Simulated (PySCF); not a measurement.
# J couplings in `C=C[Se]C`, C₃H₆Se

Geometry:
| atom | x (Å) | y (Å) | z (Å) |
| --- | --- | --- | --- |
| C1 | 2.155 | -0.548 | 0.115 |
| C2 | 0.851 | -0.287 | 0.224 |
| Se3 | -0.347 | -0.153 | -1.232 |
| C4 | -1.879 | 0.514 | -0.246 |
| H5 | 2.649 | -0.681 | -0.853 |
| H6 | 2.777 | -0.634 | 1.009 |
| H7 | 0.384 | -0.156 | 1.207 |
| H8 | -2.218 | -0.224 | 0.493 |
| H9 | -1.640 | 1.468 | 0.244 |
| H10 | -2.679 | 0.681 | -0.979 |

Method: indirect couplings at PBE0/pcJ-1 (dyall-v2z on Se), isolated molecule, Gaussian nuclear model, structure from PBE0-D3(BJ)/def2-SVP; PySCF 2.14.0.

Non-relativistic values:
```tsv
coupling	atoms	J (Hz)
1J(77Se,13C)	Se3 – C2	-119.8
1J(77Se,13C)	Se3 – C4	-73.5
2J(77Se,13C)	Se3 – C1	22.7
2J(77Se,1H)	Se3 – H7	2.4
2J(77Se,1H)	Se3 – H8/H9/H10	14.5
3J(77Se,1H)	Se3 – H5	9.3
3J(77Se,1H)	Se3 – H6	26.2
```

**Question.** What do two-component X2C with spin–orbit coupling give?

**Answer.** 
```json
{"coupling": "1J(77Se,13C)", "atoms": "Se3 – C2", "with spin–orbit (Hz)": "-141.4"}
{"coupling": "1J(77Se,13C)", "atoms": "Se3 – C4", "with spin–orbit (Hz)": "-86.5"}
{"coupling": "2J(77Se,13C)", "atoms": "Se3 – C1", "with spin–orbit (Hz)": "24.1"}
{"coupling": "2J(77Se,1H)", "atoms": "Se3 – H7", "with spin–orbit (Hz)": "1.9"}
{"coupling": "2J(77Se,1H)", "atoms": "Se3 – H8/H9/H10", "with spin–orbit (Hz)": "16.7"}
{"coupling": "3J(77Se,1H)", "atoms": "Se3 – H5", "with spin–orbit (Hz)": "9.3"}
{"coupling": "3J(77Se,1H)", "atoms": "Se3 – H6", "with spin–orbit (Hz)": "26.8"}
```

The largest listed coupling, 1J(77Se,13C), ends at 1.18 times its non-relativistic value. Equivalent partners are averaged, as under fast rotation. In the static structure 2J(77Se,1H) spreads over 2.2, 2.4, 45.4 Hz.

Of two timed runs behind this (inputs of 10 atoms), the shorter took 32 s of wall time and the longer 49 s, on one thread of AMD EPYC 7B13. The hosts were shared with other jobs.
